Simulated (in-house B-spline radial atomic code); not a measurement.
Spin-orbit splittings of orbital energies (j = l + 1/2 less j = l - 1/2) and ratios of mean radii (lower j over upper j) along the 103-electron series, configuration [Rn] 5f14 6d3. Computed with a B-spline radial code for spherical atoms: Dirac-Hartree-Fock, average of the configuration, finite nuclei.

For ions that NIST doesn't list, the configuration is carried over from the isoelectronic series.

```json
{"ion": "Sg3+", "Z": "106", "splitting of 5d (eV)": "21.766", "radius ratio of 5d": "0.96072", "splitting of 6d (eV)": "1.4716", "radius ratio of 6d": "0.95134", "splitting of 6p (eV)": "27.814", "radius ratio of 6p": "0.83236"}
{"ion": "Bh4+", "Z": "107", "splitting of 5d (eV)": "23.136", "radius ratio of 5d": "0.96042", "splitting of 6d (eV)": "1.9514", "radius ratio of 6d": "0.95403", "splitting of 6p (eV)": "30.909", "radius ratio of 6p": "0.83531"}
{"ion": "Hs5+", "Z": "108", "splitting of 5d (eV)": "24.583", "radius ratio of 5d": "0.96013", "splitting of 6d (eV)": "2.4599", "radius ratio of 6d": "0.95594", "splitting of 6p (eV)": "34.299", "radius ratio of 6p": "0.83747"}
{"ion": "Mt6+", "Z": "109", "splitting of 5d (eV)": "26.107", "radius ratio of 5d": "0.95984", "splitting of 6d (eV)": "2.9982", "radius ratio of 6d": "0.95734", "splitting of 6p (eV)": "37.983", "radius ratio of 6p": "0.83894"}
{"ion": "Ds7+", "Z": "110", "splitting of 5d (eV)": "27.71", "radius ratio of 5d": "0.95954", "splitting of 6d (eV)": "3.5674", "radius ratio of 6d": "0.9584", "splitting of 6p (eV)": "41.975", "radius ratio of 6p": "0.83982"}
{"ion": "Rg8+", "Z": "111", "splitting of 5d (eV)": "?", "radius ratio of 5d": "?", "splitting of 6d (eV)": "?", "radius ratio of 6d": "?", "splitting of 6p (eV)": "?", "radius ratio of 6p": "?"}
{"ion": "Cn9+", "Z": "112", "splitting of 5d (eV)": "31.159", "radius ratio of 5d": "0.95893", "splitting of 6d (eV)": "4.8037", "radius ratio of 6d": "0.95982", "splitting of 6p (eV)": "50.932", "radius ratio of 6p": "0.84011"}
{"ion": "Fl11+", "Z": "114", "splitting of 5d (eV)": "34.946", "radius ratio of 5d": "0.95827", "splitting of 6d (eV)": "6.1793", "radius ratio of 6d": "0.96063", "splitting of 6p (eV)": "61.295", "radius ratio of 6p": "0.83886"}
{"ion": "Mc12+", "Z": "115", "splitting of 5d (eV)": "?", "radius ratio of 5d": "?", "splitting of 6d (eV)": "?", "radius ratio of 6d": "?", "splitting of 6p (eV)": "?", "radius ratio of 6p": "?"}
{"ion": "Lv13+", "Z": "116", "splitting of 5d (eV)": "39.086", "radius ratio of 5d": "0.95757", "splitting of 6d (eV)": "7.7041", "radius ratio of 6d": "0.96105", "splitting of 6p (eV)": "73.236", "radius ratio of 6p": "0.83639"}
{"ion": "Ts14+", "Z": "117", "splitting of 5d (eV)": "?", "radius ratio of 5d": "?", "splitting of 6d (eV)": "?", "radius ratio of 6d": "?", "splitting of 6p (eV)": "?", "radius ratio of 6p": "?"}
{"ion": "Og15+", "Z": "118", "splitting of 5d (eV)": "43.597", "radius ratio of 5d": "0.95683", "splitting of 6d (eV)": "9.3876", "radius ratio of 6d": "0.9612", "splitting of 6p (eV)": "86.956", "radius ratio of 6p": "0.8329"}
```

**Question.** Fill in the row of Rg8+.

**Answer.** splitting of 5d (eV): 29.393; radius ratio of 5d: 0.95924; splitting of 6d (eV): 4.1687; radius ratio of 6d: 0.9592; splitting of 6p (eV): 46.287; radius ratio of 6p: 0.84018.

**Question.** Fill in the row of Mc12+.

**Answer.** splitting of 5d (eV): 36.97; radius ratio of 5d: 0.95793; splitting of 6d (eV): 6.9224; radius ratio of 6d: 0.96088; splitting of 6p (eV): 67.058; radius ratio of 6p: 0.83776.

**Question.** Fill in the row of Ts14+.

**Answer.** splitting of 5d (eV): 41.294; radius ratio of 5d: 0.95721; splitting of 6d (eV): 8.5254; radius ratio of 6d: 0.96115; splitting of 6p (eV): 79.859; radius ratio of 6p: 0.83477.

**Question.** With what power of Z does the column «splitting of 6p (eV)» change over this range?

**Answer.** A fit of the logarithm of its size against log Z from Z = 106 to 118 has slope 10.62. An unscreened hydrogenic electron would give 4 at low Z; screening makes the apparent power larger near the neutral end, and relativity raises it again at high Z.

Time and hardware: 12 timed runs behind this took 1.2 to 3 s of wall time each (median 1.7 s), on one thread (processor not recorded).
